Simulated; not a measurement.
Lr CIII, configuration 1s1.

Method: non-relativistic Kohn-Sham, LDA (Slater exchange, Perdew-Wang correlation), spin-unpolarised, spherical densities, point nucleus; relativity is left out, which matters for an element this heavy; without spin polarisation the odd electron is poorly described; computed with a radial shooting solver on a logarithmic mesh with Libxc functionals.

Energy parts (eV):
| part | energy |
|---|---|
| total | -144067.82 |
| kinetic | 144064.19 |
| electron-nucleus | -288406.82 |
| Hartree | 874.87 |
| exchange-correlation | -600.05 |

Orbitals (lengths in bohr, moments of r in powers of bohr; <r^-3> diverges for s and p1/2):
orbital  occ.  eigenvalue (eV)  <1/r>  <r^-3>
1s          1        -143391.8  102.9       -
2s          0        -35614.75  25.64       -
2p          0        -35555.73  25.63   44970

The highest occupied level is 1s at -143392 eV. The density falls to 0.001 e/bohr^3 at r = 0.10 bohr. Summed over all electrons, <r^2> = 0.0002835 bohr^2, which gives a Langevin (diamagnetic) susceptibility term of -0.000225 x 10^-6 cm^3/mol.

Time and hardware: the calculation behind this took 0.02 s on one thread (processor not recorded).
